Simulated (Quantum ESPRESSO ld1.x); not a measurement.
Results of a calculation; reference values are marked as such.
Neutral actinium, 89 electrons, occupied as [Rn] 6d1 7s1 7d1 (not the ground configuration). Level of theory: Dirac Kohn-Sham, LDA (Slater exchange, Perdew-Zunger correlation), spin-unpolarised, spherical densities, point nucleus; open shells are shared between the two j in proportion to 2j + 1 (ld1.x of Quantum ESPRESSO 7.5).

Normalised radial functions P(r) = r R(r) (large component), r in bohr:

| r | 6p1/2 | 6d3/2 | 7d5/2 |
|---|---|---|---|
| 0.001621 | 0.0134 | 0.0000 | 0.0000 |
| 0.001933 | 0.0160 | 0.0001 | 0.0000 |
| 0.002305 | 0.0192 | 0.0001 | 0.0000 |
| 0.002749 | 0.0230 | 0.0001 | 0.0000 |
| 0.003278 | 0.0277 | 0.0002 | 0.0000 |
| 0.003908 | 0.0335 | 0.0003 | 0.0000 |
| 0.00466 | 0.0405 | 0.0005 | 0.0001 |
| 0.005557 | 0.0490 | 0.0007 | 0.0001 |
| 0.006627 | 0.0591 | 0.0011 | 0.0002 |
| 0.007902 | 0.0711 | 0.0017 | 0.0003 |
| 0.009498 | 0.0857 | 0.0027 | 0.0004 |
| 0.01133 | 0.1012 | 0.0041 | 0.0007 |
| 0.01351 | 0.1179 | 0.0061 | 0.0011 |
| 0.0161 | 0.1345 | 0.0092 | 0.0017 |
| 0.0192 | 0.1491 | 0.0136 | 0.0027 |
| 0.0229 | 0.1589 | 0.0199 | 0.0040 |
| 0.02731 | 0.1601 | 0.0286 | 0.0059 |
| 0.03256 | 0.1484 | 0.0402 | 0.0085 |
| 0.03883 | 0.1192 | 0.0549 | 0.0119 |
| 0.0463 | 0.0699 | 0.0725 | 0.0160 |
| 0.05521 | 0.0011 | 0.0916 | 0.0207 |
| 0.06583 | -0.0802 | 0.1096 | 0.0253 |
| 0.0785 | -0.1591 | 0.1219 | 0.0288 |
| 0.09361 | -0.2132 | 0.1224 | 0.0297 |
| 0.1116 | -0.2176 | 0.1045 | 0.0264 |
| 0.1331 | -0.1544 | 0.0640 | 0.0177 |
| 0.1587 | -0.0255 | 0.0018 | 0.0035 |
| 0.1893 | 0.1367 | -0.0723 | -0.0142 |
| 0.2257 | 0.2723 | -0.1391 | -0.0311 |
| 0.2691 | 0.3130 | -0.1743 | -0.0413 |
| 0.3209 | 0.2168 | -0.1570 | -0.0394 |
| 0.3826 | -0.0005 | -0.0809 | -0.0232 |
| 0.4563 | -0.2591 | 0.0390 | 0.0045 |
| 0.5441 | -0.4426 | 0.1676 | 0.0358 |
| 0.6488 | -0.4509 | 0.2598 | 0.0600 |
| 0.7736 | -0.2523 | 0.2769 | 0.0672 |
| 0.9225 | 0.0964 | 0.2022 | 0.0522 |
| 1.1 | 0.4762 | 0.0479 | 0.0170 |
| 1.312 | 0.7632 | -0.1511 | -0.0303 |
| 1.564 | 0.8822 | -0.3500 | -0.0784 |
| 1.865 | 0.8288 | -0.5085 | -0.1160 |
| 2.224 | 0.6569 | -0.6006 | -0.1341 |
| 2.673 | 0.4347 | -0.6175 | -0.1267 |
| 3.188 | 0.2485 | -0.5671 | -0.0935 |
| 3.801 | 0.1195 | -0.4714 | -0.0371 |
| 4.533 | 0.0474 | -0.3539 | 0.0364 |
| 5.405 | 0.0150 | -0.2375 | 0.1182 |
| 6.445 | 0.0037 | -0.1409 | 0.1982 |
| 7.686 | 0.0007 | -0.0733 | 0.2673 |
| 9.165 | 0.0001 | -0.0330 | 0.3153 |
| 10.93 | 0.0000 | -0.0125 | 0.3290 |
| 13.03 | 0.0000 | -0.0038 | 0.2989 |
| 15.54 | 0.0000 | -0.0009 | 0.2304 |
| 18.53 | 0.0000 | -0.0001 | 0.1466 |
| 22.1 | 0.0000 | 0.0000 | 0.0750 |
| 26.35 | 0.0000 | 0.0000 | 0.0304 |
| 31.42 | 0.0000 | 0.0000 | 0.0097 |
| 37.46 | 0.0000 | 0.0000 | 0.0024 |

6p1/2: eigenvalue -28.483 eV, 4 radial nodes at r = 0.0553, 0.163, 0.383, 0.882 bohr, <r> = 1.80 bohr, 90 % of the charge inside 2.60 bohr. 6d3/2: eigenvalue -5.343 eV, 3 radial nodes at r = 0.159, 0.433, 1.15 bohr, <r> = 3.16 bohr, 90 % of the charge inside 4.81 bohr. 7d5/2: eigenvalue -0.715 eV, 4 radial nodes at r = 0.165, 0.445, 1.18, 4.17 bohr, <r> = 11.8 bohr, 90 % of the charge inside 17.0 bohr.

Timing: the run behind this took 1 s on one thread of Intel Xeon at 2.6 GHz. The host was shared with other jobs.
